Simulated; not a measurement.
The numbers below are computed, except where a source is named.
Se32+, 2 electrons, occupied as [He].

Level of theory: scalar-relativistic Kohn-Sham, PBEsol, spin-polarised, spherical densities, finite nucleus; Fermi nuclear charge, rms radius 4.14 fm (a radial shooting solver on a logarithmic mesh with Libxc functionals).

Energy parts (hartree):
| part | energy |
|---|---|
| total | -1151.45055 |
| kinetic | 1188.00628 |
| electron-nucleus | -2362.20868 |
| Hartree | 42.98829 |
| exchange-correlation | -20.23644 |

Orbitals (lengths in bohr, moments of r in powers of bohr; <r^-3> diverges for s and p1/2; r(max) is where P^2 peaks; r(90%) holds 90 % of the orbital's charge):
| orbital | occ. | eigenvalue (hartree) | r(90%) | r(max) | <r^-3> | <r^2> |
|---|---|---|---|---|---|---|
| 1s | 2 | -557.1606 | 0.0781 | 0.02872 | - | 0.002571 |
| 2s | 0 | -135.1182 | 0.272 | 0.1544 | - | 0.03707 |
| 2p | 0 | -131.9267 | 0.243 | 0.1206 | 1581 | 0.02754 |

The highest occupied level is 1s at -15161.1 eV. The electron density at the nucleus is 3.632e+04 e/bohr^3 (large components only). The density falls to 0.001 e/bohr^3 at r = 0.25 bohr. Summed over all electrons, <r^2> = 0.005141 bohr^2, which gives a Langevin (diamagnetic) susceptibility term of -0.00407 x 10^-6 cm^3/mol. For comparison, the ionisation energy in NIST's Atomic Spectra Database is 15367.5 eV (theoretical). In exact Kohn-Sham theory the highest level is minus the ionisation energy, but local and semilocal functionals leave it too shallow, through self-interaction and a potential that decays too fast; potentials with the right tail come closer.

Cost: the run behind this took 0.04 s (wall time) on one thread (processor not recorded).
